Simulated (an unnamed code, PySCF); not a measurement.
Energy difference R1 + R2 → P1, each structure at its B3LYP-D3(BJ)/def2-TZVP stationary point, reached from a drawn start (curvature not checked).
R1: H4O4Si (SMILES O[Si](O)(O)O), charge 0, multiplicity 1.
P1, ClH5O4Si (SMILES Cl.O[Si](O)(O)O) (charge 0, multiplicity 1):
```xyz
11

Si     0.210     0.572     0.013
O      1.192     0.283     1.280
H      0.835     0.382     2.166
O     -1.241    -0.134     0.386
H     -2.016     0.227    -0.057
O     -0.130     2.140    -0.281
H      0.498     2.650    -0.799
O      0.915    -0.041    -1.318
H      1.183    -0.965    -1.297
Cl    -0.466    -3.131    -0.217
H     -0.981    -1.983     0.123
```
R2: HCl (SMILES Cl), charge 0, multiplicity 1.

P less R. No zero-point or thermal terms. One arrangement of each flexible species, with no search for the lowest. No counterpoise correction.

Correlated levels freeze the cores. CBS(a, b) extrapolates the correlation energy as X⁻³ and adds the Hartree–Fock energy of set b.

The values were computed with the unnamed code with Gaussian orbitals; PySCF for the D3/D4 terms. Each number belongs to the level named beside it.

PBE/def2-TZVPPD gives -5.02 kcal/mol for the reaction energy.

Task: Where do these levels fall relative to PBE: PBE-D3(BJ)/def2-TZVPPD, r2SCAN/def2-TZVPPD, B3LYP/def2-TZVPPD, wB97M-V/def2-TZVPPD, B2PLYP/def2-TZVPPD, MP2/CBS(aug-cc-pV(T+d)Z, aug-cc-pV(Q+d)Z), MP2/CBS(aug-cc-pV(T+d)Z, aug-cc-pV(Q+d)Z) + ΔCCSD(T)/aug-cc-pV(D+d)Z.

Result, each level less PBE: PBE-D3(BJ)/def2-TZVPPD -1.58; r2SCAN/def2-TZVPPD -0.78; B3LYP/def2-TZVPPD 1.50; wB97M-V/def2-TZVPPD -0.37; B2PLYP/def2-TZVPPD 0.65; MP2/CBS(aug-cc-pV(T+d)Z, aug-cc-pV(Q+d)Z) -0.79; MP2/CBS(aug-cc-pV(T+d)Z, aug-cc-pV(Q+d)Z) + ΔCCSD(T)/aug-cc-pV(D+d)Z -0.47 kcal/mol. 2 of 7 lie above PBE; the widest gap is to PBE-D3(BJ)/def2-TZVPPD.
